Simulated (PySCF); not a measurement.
**Electric field gradients and quadrupole coupling constants**

Compound: C₄H₃F₃O₂P (charge -1).
Cartesian coordinates in Å at the GFN2-xTB level; atoms count from 1:
```
atom  x, y, z in Å
C1     2.8093    0.2403   -0.4625
C2     1.4694   -0.0666    0.0016
C3     0.3469   -0.3024    0.3624
P4    -1.2823   -0.7323    0.9942
O5    -1.6136   -2.1459    0.7146
O6    -1.5281   -0.1225    2.3186
C7    -2.2056    0.3258   -0.2873
F8    -1.9274    1.6456   -0.2442
F9    -1.9990   -0.0282   -1.5730
F10   -3.5357    0.2300   -0.0945
H11    2.7680    0.6547   -1.4709
H12    3.2780    0.9686    0.2010
H13    3.4156   -0.6666   -0.4777
```

Field gradients from the PBE0/pcSseg-1 density (PySCF, non-relativistic), principal values in atomic units, ordered |Vxx| ≤ |Vyy| ≤ |Vzz|:

```
atom      Vxx      Vyy     Vzz
  O5  -0.3320  -0.4298  0.7618
  O6  -0.3344  -0.4274  0.7618
```

Find the asymmetry η = (Vxx − Vyy)/Vzz and the couplings χ = eQV/h (234.96 MHz × Q in barn × V in au), with Q(17O) = −0.0256 b.

| atom | environment | nucleus | η | χzz (MHz) | χxx (MHz) | χyy (MHz) |
| --- | --- | --- | --- | --- | --- | --- |
| O5 | oxygen bonded to P | 17O | 0.13 | -4.582 | 1.997 | 2.585 |
| O6 | oxygen bonded to P | 17O | 0.12 | -4.582 | 2.011 | 2.571 |

The tensor is traceless: Vxx + Vyy + Vzz = 0.

What is Vzz at O6 in SI units (1 au = 9.71736 × 10²¹ V/m²)?

0.7618 au = 7.403 × 10²¹ V/m².

And the gradient at the other heavy atoms, for which no coupling is worked out here?

```csv
atom,environment,Vzz (au),η
C1,propargylic carbon,0.087,0.02
C2,alkyne carbon,-0.252,0.37
C3,alkyne carbon,-0.333,0.07
P4,phosphoryl phosphorus,-0.883,0.51
C7,CF3 carbon,-0.599,0.01
F8,fluorine of a CF3 group,2.805,0.04
F9,fluorine of a CF3 group,2.804,0.04
F10,fluorine of a CF3 group,2.804,0.04
```

Isolated species at its GFN2-xTB geometry, gas phase. The pcSseg-1 basis has no diffuse functions, a weakness for an anion. GFN2-xTB bond lengths can be off by several hundredths of an ångström, more for odd bonds, and the gradients follow them. These gradients aren't converged with respect to the basis.

Time and hardware: the PBE0/pcSseg-1 NMR shielding run behind this (13 atoms in its input) took 85 s on one thread (processor not recorded).
